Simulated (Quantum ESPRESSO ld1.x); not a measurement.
All-electron atom: I III in [Kr] 4d10 5s2 5p3. Method: scalar-relativistic Kohn-Sham, LDA (Slater exchange, VWN5 correlation), spin-polarised, spherical densities, point nucleus; open shells are filled with parallel spins first; computed with ld1.x of Quantum ESPRESSO 7.5.

Unscreened Slater integrals over Kohn-Sham orbitals (hartree). They are taken over the spin-up orbitals.

F0(5p,5p): 0.41083
F2(5p,5p): 0.22280
F0(5p,5s): 0.44069
G1(5p,5s): 0.29363
F0(5p,4d): 0.51225
F2(5p,4d): 0.14445
G1(5p,4d): 0.045870
G3(5p,4d): 0.042574
F0(5p,4p): 0.52065
F2(5p,4p): 0.12405
G0(5p,4p): 0.024371
G2(5p,4p): 0.031221
F0(5s,5s): 0.48071
F0(5s,4d): 0.58624
G2(5s,4d): 0.073641
F0(5s,4p): 0.59829
G1(5s,4p): 0.042645
F0(4d,4d): 0.97969
F2(4d,4d): 0.49470
F4(4d,4d): 0.32791
F0(4d,4p): 1.0486
F2(4d,4p): 0.53172
G1(4d,4p): 0.67687
G3(4d,4p): 0.41898
F0(4p,4p): 1.1344
F2(4p,4p): 0.59444

Derived for the open shells (J is the average intra-shell exchange parameter used in DFT+U). 5p: J = F2/5 = 0.04456 hartree.

The run behind this took 1.9 s of wall time on one thread (processor not recorded).
